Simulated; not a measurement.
The structure below was handed to an optimiser as a first guess. [C3H9O2Si]+, multiplicity 3.

```xyz
15

C     -2.3422    -1.0868     0.0633
O     -1.0107    -0.8053    -0.0495
Si     0.0928     0.3985     0.0487
C     -0.1811     2.2415     0.2398
O      1.5873     0.0148    -0.1035
C      2.4699    -1.0701    -0.2886
H     -2.9487    -0.4156    -0.5152
H     -2.5056    -2.0965    -0.3882
H     -2.6766    -1.0883     1.0556
H      0.3229     2.7869    -0.5148
H     -1.2166     2.4899     0.2290
H      0.1997     2.5568     1.2377
H      3.5065    -0.6355    -0.1843
H      2.3636    -1.4677    -1.2979
H      2.3388    -1.8224     0.4680
```
Charge +1, spin multiplicity 3.

**Question.** Does this structure survive relaxation with B3LYP (VWN5)/def2-TZVP, unrestricted as run, and what comes out?

**Answer.** After 27 energy evaluations the energy has fallen by 254.3 kJ/mol and the intended bonds are there. The end point (C1): minimum.

Final geometry:
Distances (Å): C1–O2 1.420, C1–H7 1.088, C1–H8 1.092, C1–H9 1.099, O2–Si3 1.697, Si3–C4 1.855, Si3–O5 1.702, C4–H10 1.093, C4–H11 1.092, C4–H12 1.092, O5–C6 1.417, C6–H13 1.101, C6–H14 1.091, C6–H15 1.089; angles (°): O2–C1–H7 112.6, O2–C1–H8 108.7, O2–C1–H9 105.7, H7–C1–H8 112.1, H7–C1–H9 110.3, H8–C1–H9 107.2, C1–O2–Si3 133.2, O2–Si3–C4 115.2, O2–Si3–O5 89.6, C4–Si3–O5 108.8, Si3–C4–H10 110.4, Si3–C4–H11 110.1, Si3–C4–H12 109.5, H10–C4–H11 109.8, H10–C4–H12 108.9, H11–C4–H12 108.0, Si3–O5–C6 131.1, O5–C6–H13 105.8, O5–C6–H14 108.6, O5–C6–H15 112.5, H13–C6–H14 107.3, H13–C6–H15 109.8, H14–C6–H15 112.5.

At this level the state lies 348.2 kJ/mol above the end found at multiplicity 1. At the end point <S²> = 2.01. Bonds are judged by distance (1.2 times the sum of covalent radii, 1.32 for bridging hydrogen, 1.5 where pieces are held stiffly; atoms across a flat four-ring of two O, N, S or halogen bridges, and doubly bridged s-block atoms, are not joined).
